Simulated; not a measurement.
Wavefunction ladder for `[CH3][Ta]([F])([F])=[S]`

Cartesian coordinates in Å:
```
C -1.0616 0.3381 -0.1267
Ta 0.9194 -0.3992 0.1183
F 0.9785 -1.2306 1.7850
F 1.2736 -1.4817 -1.3566
S 2.1421 1.3708 0.0916
H -1.7658 -0.5032 -0.1254
H -1.3254 1.0232 0.6841
H -1.1607 0.8826 -1.0703
```

Total charge 0; spin multiplicity 1. Correlated methods include outer-core shells of Ta, which these sets cover unevenly. Ta: def2 effective core potential. All single points use the PBE0-D4/def2-TZVP geometry. Frozen core, restricted reference.

```
     basis     HF (Eh)  MP2 corr.  CCSD corr.       (T)  CCSD(T) total
  def2-SVP  -692.27709   -0.94249    -0.94731  -0.03529     -693.25969
def2-TZVPP  -692.74016   -1.25920    -1.25773  -0.05866     -694.05655
def2-QZVPP  -692.76318   -1.38415           –         –              –
```

Wall times of runs on this molecule (8 atoms): PBE0-D4/def2-SVP single point, 1.1 s; CCSD(T)/def2-TZVPP single point, 3.4 min. They ran on 4 threads of Arm Neoverse V2. The hosts were shared, and the program was a development build.
